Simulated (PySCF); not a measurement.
Cl$_{2}$Sr, triplet, at a GFN2-xTB geometry (such geometries of metal compounds can be far from the true shape) (a higher spin typed on purpose: for a closed-shell molecule this is an excited state) (core potentials on Sr).

Input for PySCF:
```python
from pyscf import gto, scf, dft

mol = gto.M(
    atom='''
Sr    0.50354995   -0.98029751    0.16357802
Cl    0.31464289    1.39392006   -1.09624314
Cl   -1.44022513    0.79733320    0.73059816
''',
    basis='def2-tzvp',
    ecp={'Sr': 'def2-tzvp'},
    spin=2,
    verbose=4,
)

mf = dft.UKS(mol)
mf.xc = 'pbe'
mf = mf.density_fit(auxbasis='def2-universal-jkfit')
mf.kernel()
```

Task: Estimate the number of basis functions that DF-PBE/def2-TZVP (PySCF) returns for this input.

Result: 107

Task: What Mulliken (on the basis functions themselves) charges in atom order does DF-PBE/def2-TZVP give?

Result: Sr1 0.55, Cl2 -0.28, Cl3 -0.28

Task: Predict the dipole moment from DF-PBE/def2-TZVP.

Result: 2.89 D

Task: What nuclear repulsion energy does DF-PBE/def2-TZVP give?

Result: 125.5402 Eh

These values belong to the state on which the SCF converged, which isn't shown to be the lowest.
